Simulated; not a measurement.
C$_{2}$H$_{7}$BO, singlet: at the end structure of a reaction step.

The input file, in.yaml:

```yaml
crystal:
  periodic: [false, false, false]
  atoms:
    - {symbol: B, position_ang: [-0.452335, -1.653026, -0.967758]}
    - {symbol: C, position_ang: [0.604739, 1.353447, 0.282092]}
    - {symbol: H, position_ang: [-0.896750, -2.050623, -2.005469]}
    - {symbol: H, position_ang: [0.253402, -2.325774, -0.261426]}
    - {symbol: O, position_ang: [-0.772492, -0.404372, -0.607496]}
    - {symbol: C, position_ang: [-0.295368, 0.184005, 0.595182]}
    - {symbol: H, position_ang: [0.081487, 2.088502, -0.332299]}
    - {symbol: H, position_ang: [0.923448, 1.840433, 1.206616]}
    - {symbol: H, position_ang: [1.495488, 1.024852, -0.257783]}
    - {symbol: H, position_ang: [-1.172058, 0.514031, 1.159357]}
    - {symbol: H, position_ang: [0.230438, -0.571575, 1.189086]}
basis:
  gaussian: {orbitals: STO-3G}
hamiltonian: {xc: hf}
```

Launched with

```bash
dft run in.yaml --threads 4 --pin off --events-out ev --progress --plain --max-ram 9574MiB
```

Output of the program:

```
Functional definition: HF
  name "HF"
  cite "Fock, Z. Phys. 61, 126 (1930) doi:10.1007/BF01340294"
  parent pbe
  exchange = exact_x
  correlation = 0
377 factors; integrals over basis functions are off by at most 6.4e-5 eV
mean field evaluation 1: about -4818.5666 eV, gradient 2.1e1 eV
mean field evaluation 2: about -4818.7733 eV, gradient 2.1e1 eV
mean field evaluation 4: about -4820.4131 eV, gradient 1.7e0 eV
mean field evaluation 8: about -4820.4233 eV, gradient 2.9e-2 eV
mean field -4820.42326471 eV, -177.1472875777 hartree, gradient 6.1e-5 eV, S^2 0.000000; 0 other end points of the search recorded, 0 dependent functions left out
reference -4820.42326471 eV, -177.1472875777 hartree; 16, 16 occupied and 11, 11 virtual orbitals, 377 factors
Total energy: -4820.42326471 eV, -177.1472875777 hartree
```

The lines “mean field evaluation” count trial sets of orbitals through the whole run, from several starts and some on an approximate energy, so they need not fall steadily or lie above the final value.

Hardware: 4 CPU threads of an Arm Neoverse V1, shared host. Wall time about 0.1 s.
